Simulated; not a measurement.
Valence configurations of Fm2+ (all share [Rn]). Method: Dirac Kohn-Sham, LDA (Slater exchange, Perdew-Wang correlation), spin-unpolarised, spherical densities, finite nucleus; open shells fill j = l - 1/2 first; Fermi nuclear charge, rms radius 5.89 fm (estimated from 0.836 A^(1/3) + 0.57 fm); computed with a radial shooting solver on a logarithmic mesh with Libxc functionals. Energies are relative to 5f12; eigenvalues in eV.

5f12: E (eV) 0.000; e(5f5/2) -20.768; e(5f7/2) -18.798
5f11.5 7s0.5: E (eV) 1.916; e(5f5/2) -23.769; e(5f7/2) -21.746; e(7s1/2) -16.954
5f11 7s1: E (eV) 4.837; e(5f5/2) -26.897; e(5f7/2) -24.820; e(7s1/2) -17.892
5f11 6d1: E (eV) 6.323; e(5f5/2) -25.065; e(5f7/2) -22.995; e(6d3/2) -15.309
5f11 7p1: E (eV) 9.620; e(5f5/2) -27.942; e(5f7/2) -25.863; e(7p1/2) -13.717
5f10.5 6d1 7p0.5: E (eV) 12.292; e(5f5/2) -28.731; e(5f7/2) -26.607; e(6d3/2) -17.068; e(7p1/2) -13.371
5f10 6d1 7s1: E (eV) 14.581; e(5f5/2) -31.464; e(5f7/2) -29.287; e(6d3/2) -18.020; e(7s1/2) -18.711
5f10 6d2: E (eV) 15.466; e(5f5/2) -29.532; e(5f7/2) -27.363; e(6d3/2) -16.724
5f10 6d1 7s0.5 7p0.5: E (eV) 17.084; e(5f5/2) -31.974; e(5f7/2) -29.796; e(6d3/2) -18.417; e(7p1/2) -14.005; e(7s1/2) -19.021
5f10 6d1 7p1: E (eV) 19.599; e(5f5/2) -32.478; e(5f7/2) -30.299; e(6d3/2) -18.805; e(7p1/2) -14.276

NIST lists [Rn] 5f12 as the ground configuration; this level of theory agrees among the configurations tried. The energies are those of spherical spin-averaged densities, not of single terms.

Cost: 10 timed runs behind this needed 0.26 to 0.3 s of wall time each (median 0.28 s), on one thread (processor not recorded).
